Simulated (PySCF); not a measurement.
Molecule: `Clc1ccn[se]1`, C3H2ClNSe.

Bonds (- single, = double, # triple, : aromatic): Cl1-C2 1.706 Å, C2:C3 1.368 Å, C3:C4 1.428 Å, C4:N5 1.307 Å, N5:Se6 1.805 Å, Se6:C2 1.862 Å. C3 carries H7; C4 carries H8.

Geometry PBE0-D3(BJ)/def2-SVP throughout; GIAO in PySCF 2.14, gas phase, one conformer, non-relativistic; equivalent atoms averaged; basis pcSseg-2.

(1) How do the absolute shieldings σ depend on the functional? (ppm; last column core-seconds on shared hosts with different chips, so compare them loosely; the GGAs took longer than the global hybrids here, which isn't the general rule, and the cause wasn't traced)

(2) Which nucleus moves most, in ppm?

## Answers

(1) 
```tsv
functional	kind	Cl1	C2	C4	C3	N5	Se6	H8	H7	core-s
HF	Hartree–Fock	779.9	-2.5	17.1	62.9	-130.0	849.7	23.03	24.73	25
LDA	LDA	673.7	-6.0	9.0	44.1	-129.0	541.0	22.27	23.76	42
PBE	GGA	684.4	-0.4	13.7	48.2	-118.6	631.6	22.67	24.22	49
BLYP	GGA	670.7	-8.7	9.1	44.1	-128.2	566.2	22.93	24.48	49
BP86	GGA	681.4	-1.1	13.8	48.3	-118.9	611.7	22.74	24.30	49
OPBE	GGA	704.5	14.0	24.1	57.5	-97.5	720.2	22.59	24.20	48
KT2	GGA	706.8	12.8	25.5	58.6	-97.3	740.4	22.74	24.30	51
KT3	GGA	706.7	13.4	26.0	59.0	-95.0	741.3	22.89	24.48	45
B97-D	GGA	686.8	1.9	17.6	52.3	-111.8	600.8	22.92	24.51	50
B3LYP	global hybrid	695.9	-9.0	9.9	46.9	-133.7	598.9	22.89	24.44	43
PBE0	global hybrid	714.4	-0.9	14.7	51.7	-125.0	675.9	22.66	24.23	43
mPW1PW91	global hybrid	711.0	-2.3	13.9	50.9	-127.3	660.0	22.72	24.30	39
WP04	global hybrid	666.6	-18.8	2.6	39.4	-144.1	498.6	23.26	24.86	40
B97-2	global hybrid	713.6	1.8	17.4	54.0	-118.3	662.8	22.81	24.40	39
BHandHLYP	global hybrid	729.3	-8.3	11.7	51.8	-138.2	668.7	22.88	24.47	36
CAM-B3LYP	range-separated hybrid	714.7	-10.4	9.2	48.0	-135.9	581.4	22.85	24.34	46
wB97X-D	range-separated hybrid	721.2	-4.7	12.9	50.8	-128.2	627.7	22.83	24.35	45
LC-wPBE	range-separated hybrid	736.8	-5.1	11.3	51.0	-127.1	617.3	22.81	24.27	53
```

(2) Se6 (selenium bonded to C, N, in a 5-membered ring): from 498.6 ppm with WP04 to 849.7 ppm with HF. The smallest spread is 0.99 ppm, at H8. Proton shifts span only some 12 ppm, so a few tenths of a ppm matter as much there as several ppm in carbon.

Relativistic effects, spin–orbit coupling among them, are left out; they matter for Se and for the light atoms bonded to it.
